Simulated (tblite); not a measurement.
Record of a relaxation.

Compound: C₄H₁₂FPSi₂.
Atom-mapped SMILES: `[CH3:1][C@@H:2]1[CH2:3][Si@@H:4]([CH3:5])[PH:6][Si@H:7]1[F:8]` (hydrogens: H9, H10, H11 on C1; H12 on C2; H13, H14 on C3; H15 on Si4; H16, H17, H18 on C5; H19 on P6; H20 on Si7)

Computed with GFN2-xTB (tblite), gas phase: L-BFGS steps from a force-field or distance-geometry start until the largest atomic force falls under 0.01 eV/Å. 9 of its 131 geometries are shown.

Step 0: E = -691.7192 eV, largest atomic force 1.965 eV/Å
```
atom  x, y, z in Å  |  force x, y, z in eV/Å
C1     -2.244   -0.320    0.589   -0.935  -0.501  -0.528
C2     -1.335    0.452   -0.340   -1.263   0.110  -1.492
C3     -0.221   -0.373   -0.913   -0.244  -0.947  -0.783
Si4     1.026   -0.745    0.400    0.395   0.535   1.154
C5      2.549   -1.520   -0.298    1.088  -0.930  -1.270
P6      1.351    1.353    1.051    1.330   1.162   0.433
Si7    -0.666    2.012    0.390    0.732   1.789   0.354
F8     -0.602    3.229   -0.745   -0.185  -0.769   0.738
H9     -1.965   -0.230    1.645   -0.183  -0.275  -0.425
H10    -3.277    0.066    0.406    0.693  -0.358   0.679
H11    -2.243   -1.375    0.224   -0.081   0.595   0.754
H12    -1.981    0.750   -1.192    0.167  -0.088   0.062
H13    -0.608   -1.353   -1.270    0.077   0.759  -0.476
H14     0.305    0.206   -1.696   -0.459  -0.546  -0.034
H15     0.465   -1.460    1.546   -0.011  -0.134   0.083
H16     3.027   -0.859   -1.058   -0.203  -0.437   0.699
H17     2.229   -2.424   -0.871    0.497   0.495   0.564
H18     3.304   -1.810    0.454   -0.511   0.183  -0.535
H19     2.315    1.921    0.111   -1.116  -0.643   0.547
H20    -1.433    2.492    1.565    0.210   0.000  -0.526
```

Step 16: E = -692.4209 eV, largest atomic force 0.134 eV/Å
```
atom  x, y, z in Å  |  force x, y, z in eV/Å
C1     -2.272   -0.310    0.539   -0.049  -0.019   0.076
C2     -1.377    0.474   -0.422   -0.070  -0.020   0.071
C3     -0.239   -0.407   -0.939   -0.031   0.027  -0.008
Si4     1.074   -0.684    0.423    0.048   0.038   0.012
C5      2.598   -1.530   -0.330   -0.031   0.010   0.020
P6      1.391    1.399    1.220    0.028   0.092  -0.093
Si7    -0.629    2.009    0.459    0.040   0.029   0.005
F8     -0.548    3.189   -0.653    0.039   0.001   0.014
H9     -1.900   -0.251    1.559    0.048  -0.066   0.020
H10    -3.288    0.077    0.538    0.005   0.082  -0.005
H11    -2.318   -1.363    0.265   -0.009   0.034  -0.062
H12    -1.985    0.801   -1.272    0.006  -0.031  -0.013
H13    -0.628   -1.349   -1.331   -0.056   0.003   0.007
H14     0.240    0.105   -1.776    0.041  -0.024  -0.047
H15     0.550   -1.460    1.557   -0.011  -0.090  -0.003
H16     3.102   -0.893   -1.053   -0.021  -0.066   0.040
H17     2.280   -2.439   -0.833    0.128   0.014   0.001
H18     3.313   -1.799    0.441   -0.029   0.013  -0.057
H19     2.073    1.839    0.093   -0.060   0.008   0.093
H20    -1.443    2.601    1.513   -0.016  -0.034  -0.071
```

Step 32: E = -692.4673 eV, largest atomic force 0.152 eV/Å
```
atom  x, y, z in Å  |  force x, y, z in eV/Å
C1     -2.294   -0.287    0.555    0.026  -0.001   0.009
C2     -1.392    0.477   -0.416   -0.006  -0.101  -0.036
C3     -0.275   -0.435   -0.934    0.032  -0.008  -0.035
Si4     1.079   -0.703    0.393    0.027  -0.007   0.010
C5      2.644   -1.509   -0.321    0.038  -0.004  -0.014
P6      1.363    1.374    1.238    0.064   0.067   0.035
Si7    -0.626    2.013    0.447   -0.128  -0.036  -0.074
F8     -0.444    3.195   -0.652   -0.003  -0.047  -0.018
H9     -1.795   -0.421    1.515   -0.028  -0.015  -0.043
H10    -3.228    0.246    0.729    0.103  -0.016  -0.018
H11    -2.529   -1.278    0.161   -0.030   0.122   0.012
H12    -2.000    0.798   -1.269   -0.010  -0.017   0.034
H13    -0.684   -1.387   -1.283   -0.042   0.058   0.017
H14     0.192    0.039   -1.801   -0.012  -0.004  -0.036
H15     0.584   -1.564    1.479   -0.012   0.009   0.051
H16     3.148   -0.877   -1.046   -0.043  -0.008  -0.038
H17     2.391   -2.450   -0.802    0.030   0.044  -0.027
H18     3.359   -1.729    0.465   -0.037   0.027   0.036
H19     2.041    1.889    0.141   -0.013  -0.088   0.076
H20    -1.540    2.620    1.401    0.044   0.023   0.057
```

Step 49: E = -692.4947 eV, largest atomic force 0.069 eV/Å
```
atom  x, y, z in Å  |  force x, y, z in eV/Å
C1     -2.304   -0.271    0.558    0.002  -0.020  -0.025
C2     -1.398    0.459   -0.430    0.005  -0.005  -0.008
C3     -0.294   -0.471   -0.944   -0.005   0.006   0.011
Si4     1.067   -0.720    0.386   -0.012  -0.021  -0.024
C5      2.667   -1.459   -0.325   -0.005   0.016   0.012
P6      1.317    1.331    1.294    0.058   0.035  -0.015
Si7    -0.624    1.996    0.413   -0.016   0.005   0.001
F8     -0.423    3.133   -0.729    0.021  -0.011  -0.002
H9     -1.741   -0.584    1.436   -0.012   0.030  -0.005
H10    -3.119    0.372    0.884    0.020  -0.017  -0.012
H11    -2.730   -1.159    0.097   -0.028  -0.023   0.000
H12    -2.014    0.779   -1.277   -0.001  -0.001   0.005
H13    -0.723   -1.423   -1.261   -0.006   0.019   0.018
H14     0.162   -0.022   -1.831   -0.009  -0.017   0.020
H15     0.593   -1.594    1.474   -0.001  -0.027   0.010
H16     3.135   -0.811   -1.061   -0.024  -0.016  -0.002
H17     2.470   -2.419   -0.792    0.017   0.041   0.000
H18     3.380   -1.619    0.476    0.012   0.001  -0.024
H19     2.074    1.847    0.255   -0.005  -0.023   0.037
H20    -1.499    2.648    1.373   -0.011   0.030   0.000
```

Step 65: E = -692.5035 eV, largest atomic force 0.041 eV/Å
```
atom  x, y, z in Å  |  force x, y, z in eV/Å
C1     -2.336   -0.269    0.550   -0.012   0.006   0.004
C2     -1.401    0.454   -0.416   -0.007   0.005  -0.005
C3     -0.311   -0.504   -0.904   -0.010   0.004  -0.031
Si4     1.055   -0.752    0.420   -0.018   0.006   0.020
C5      2.666   -1.394   -0.349    0.018  -0.006  -0.012
P6      1.298    1.290    1.355   -0.004  -0.031   0.027
Si7    -0.601    1.990    0.407    0.003   0.015  -0.003
F8     -0.310    3.055   -0.784    0.005  -0.010   0.005
H9     -1.786   -0.625    1.419   -0.007   0.020  -0.008
H10    -3.131    0.390    0.894    0.004   0.007  -0.015
H11    -2.792   -1.128    0.058   -0.007   0.004   0.040
H12    -1.995    0.783   -1.276   -0.006  -0.011   0.010
H13    -0.760   -1.454   -1.198    0.004  -0.011   0.004
H14     0.152   -0.089   -1.802    0.011   0.014  -0.020
H15     0.613   -1.675    1.479    0.001  -0.009   0.020
H16     3.051   -0.715   -1.104    0.014   0.002  -0.027
H17     2.515   -2.363   -0.812    0.000  -0.008  -0.014
H18     3.429   -1.507    0.413    0.011   0.005   0.015
H19     2.104    1.778    0.344   -0.002   0.027   0.010
H20    -1.466    2.746    1.302    0.002  -0.029  -0.021
```

Step 81: E = -692.5110 eV, largest atomic force 0.043 eV/Å
```
atom  x, y, z in Å  |  force x, y, z in eV/Å
C1     -2.369   -0.233    0.561    0.019  -0.006   0.004
C2     -1.406    0.432   -0.417   -0.004   0.008  -0.012
C3     -0.331   -0.551   -0.888    0.012   0.015   0.013
Si4     1.050   -0.791    0.424    0.008   0.007   0.035
C5      2.678   -1.332   -0.397   -0.003   0.005  -0.003
P6      1.234    1.213    1.456   -0.018  -0.039   0.005
Si7    -0.578    1.962    0.387   -0.003   0.007  -0.014
F8     -0.156    2.954   -0.828   -0.018   0.016  -0.003
H9     -1.839   -0.576    1.447    0.035   0.008   0.021
H10    -3.143    0.465    0.875    0.000  -0.013  -0.010
H11    -2.852   -1.094    0.102    0.000  -0.003  -0.006
H12    -1.988    0.759   -1.286   -0.013   0.002  -0.007
H13    -0.789   -1.503   -1.165    0.008   0.030   0.010
H14     0.135   -0.150   -1.792   -0.023  -0.027  -0.016
H15     0.660   -1.756    1.468   -0.007  -0.019  -0.016
H16     2.981   -0.637   -1.175    0.012  -0.006  -0.004
H17     2.583   -2.315   -0.845   -0.012   0.005   0.004
H18     3.477   -1.377    0.336   -0.011   0.004   0.003
H19     2.116    1.756    0.541    0.006  -0.001   0.008
H20    -1.469    2.784    1.191    0.013   0.005  -0.010
```

Step 98: E = -692.5174 eV, largest atomic force 0.037 eV/Å
```
atom  x, y, z in Å  |  force x, y, z in eV/Å
C1     -2.357   -0.203    0.578    0.005  -0.007   0.003
C2     -1.407    0.430   -0.433   -0.003  -0.011  -0.006
C3     -0.350   -0.581   -0.886    0.000   0.002  -0.006
Si4     1.039   -0.819    0.419   -0.012   0.004   0.022
C5      2.679   -1.279   -0.429   -0.005  -0.007  -0.003
P6      1.131    1.138    1.547    0.000  -0.007  -0.008
Si7    -0.565    1.962    0.347    0.022  -0.029   0.004
F8     -0.060    2.912   -0.870    0.015   0.002  -0.015
H9     -1.814   -0.495    1.476    0.009   0.002   0.010
H10    -3.141    0.497    0.862    0.003   0.000   0.009
H11    -2.830   -1.092    0.163    0.007  -0.009  -0.005
H12    -1.996    0.738   -1.304   -0.007  -0.004   0.005
H13    -0.826   -1.536   -1.117   -0.009   0.014  -0.013
H14     0.105   -0.227   -1.814   -0.006   0.008  -0.004
H15     0.684   -1.857    1.404   -0.009   0.010  -0.002
H16     2.933   -0.584   -1.224    0.003   0.008   0.006
H17     2.619   -2.272   -0.861    0.000   0.003  -0.007
H18     3.494   -1.279    0.286   -0.007   0.009   0.012
H19     2.113    1.712    0.764    0.002   0.001   0.000
H20    -1.453    2.844    1.088   -0.009   0.010   0.000
```

Step 114: E = -692.5214 eV, largest atomic force 0.028 eV/Å
```
atom  x, y, z in Å  |  force x, y, z in eV/Å
C1     -2.325   -0.199    0.612    0.002  -0.011   0.010
C2     -1.419    0.426   -0.443   -0.007  -0.002   0.000
C3     -0.373   -0.588   -0.914   -0.001   0.000  -0.005
Si4     1.002   -0.841    0.403   -0.003  -0.023   0.002
C5      2.665   -1.234   -0.432    0.002  -0.003   0.004
P6      1.056    1.078    1.593   -0.019   0.001   0.017
Si7    -0.544    1.955    0.304   -0.006   0.013  -0.006
F8      0.059    2.834   -0.921   -0.009  -0.010   0.000
H9     -1.745   -0.451    1.499   -0.016  -0.009   0.020
H10    -3.118    0.487    0.902    0.013  -0.003   0.002
H11    -2.784   -1.113    0.236   -0.001   0.004   0.005
H12    -2.044    0.722   -1.292    0.019   0.002  -0.020
H13    -0.858   -1.536   -1.156   -0.008   0.002   0.006
H14     0.083   -0.230   -1.840    0.003   0.027   0.004
H15     0.642   -1.904    1.358    0.006  -0.012  -0.014
H16     2.899   -0.514   -1.212    0.017  -0.012   0.014
H17     2.652   -2.222   -0.880   -0.013   0.009  -0.008
H18     3.468   -1.212    0.296    0.005   0.009  -0.003
H19     2.104    1.656    0.908    0.004   0.012  -0.020
H20    -1.425    2.897    0.977    0.013   0.005  -0.010
```

Step 130: E = -692.5230 eV, largest atomic force 0.008 eV/Å
```
atom  x, y, z in Å  |  force x, y, z in eV/Å
C1     -2.318   -0.206    0.626   -0.002   0.000  -0.001
C2     -1.425    0.424   -0.437   -0.004   0.001  -0.003
C3     -0.375   -0.579   -0.921    0.002   0.000   0.002
Si4     0.994   -0.847    0.398   -0.002  -0.006   0.002
C5      2.666   -1.230   -0.423   -0.001   0.000  -0.002
P6      1.043    1.072    1.594   -0.004   0.004   0.005
Si7    -0.545    1.956    0.296   -0.001   0.007  -0.001
F8      0.066    2.805   -0.947    0.002  -0.003   0.000
H9     -1.732   -0.459    1.510   -0.002   0.000  -0.002
H10    -3.107    0.481    0.924   -0.005  -0.001   0.006
H11    -2.781   -1.118    0.253    0.003  -0.003   0.000
H12    -2.056    0.717   -1.282   -0.003   0.004  -0.006
H13    -0.857   -1.522   -1.185    0.002   0.000   0.003
H14     0.085   -0.196   -1.836   -0.005   0.001  -0.003
H15     0.630   -1.926    1.334    0.005   0.005   0.001
H16     2.915   -0.500   -1.188    0.006   0.004   0.003
H17     2.652   -2.211   -0.888    0.005  -0.004  -0.003
H18     3.460   -1.222    0.316    0.002  -0.008  -0.002
H19     2.092    1.649    0.907    0.004   0.000   0.000
H20    -1.411    2.925    0.948    0.001  -0.002   0.000
```

Q: Summarise the path.

A: The energy falls by 18.54 kcal/mol from step 0 to step 130; nine tenths of that is first reached at step 24. It falls at every step. The largest force goes from 1.965 to 0.008 eV/Å. Among the bonds P6–H19 changes most, from 1.461 to 1.381 Å; the atoms move by 0.504 Å rms after alignment.

Q: Follow the three bonds and two angles with the largest change from start to end.

A: 
```tsv
step	E above end (kcal/mol)	largest force (eV/Å)	P6–H19 (Å)	C3–Si4 (Å)	C2–Si7 (Å)	Si7–P6–H19 (°)	Si4–P6–H19 (°)
0	18.54	1.965	1.461	1.849	1.847	107.0	105.9
6	3.82	0.245	1.392	1.913	1.921	99.5	97.1
11	2.82	0.162	1.378	1.914	1.920	96.5	94.9
17	2.28	0.153	1.388	1.912	1.923	94.2	94.3
23	1.87	0.205	1.384	1.916	1.916	92.7	94.5
28	1.57	0.172	1.381	1.917	1.920	90.9	95.4
34	1.14	0.142	1.390	1.915	1.917	93.6	95.8
40	0.82	0.081	1.388	1.921	1.919	94.2	95.1
45	0.71	0.077	1.380	1.917	1.917	94.6	94.8
51	0.63	0.037	1.384	1.920	1.918	93.9	95.8
57	0.57	0.045	1.384	1.920	1.919	94.1	96.2
62	0.50	0.065	1.383	1.920	1.918	94.3	94.8
68	0.43	0.062	1.384	1.920	1.919	93.8	94.5
73	0.38	0.080	1.381	1.919	1.917	93.8	95.0
79	0.29	0.042	1.383	1.922	1.916	93.7	95.3
85	0.23	0.053	1.384	1.920	1.917	94.2	96.2
90	0.17	0.045	1.381	1.921	1.916	94.6	95.8
96	0.14	0.026	1.381	1.921	1.915	94.7	96.1
102	0.11	0.034	1.381	1.921	1.915	95.0	96.5
107	0.07	0.031	1.381	1.921	1.914	95.1	96.4
113	0.04	0.031	1.379	1.921	1.914	95.3	96.4
119	0.01	0.020	1.382	1.921	1.914	94.9	96.2
124	0.01	0.014	1.381	1.921	1.913	94.8	96.0
130	0.00	0.008	1.381	1.920	1.913	94.9	96.2
```

What follows is the cost of the whole relaxation. Hardware: one thread of an Intel Xeon at 2.50 GHz, on a shared host. Cost: 3.0 s of wall time.
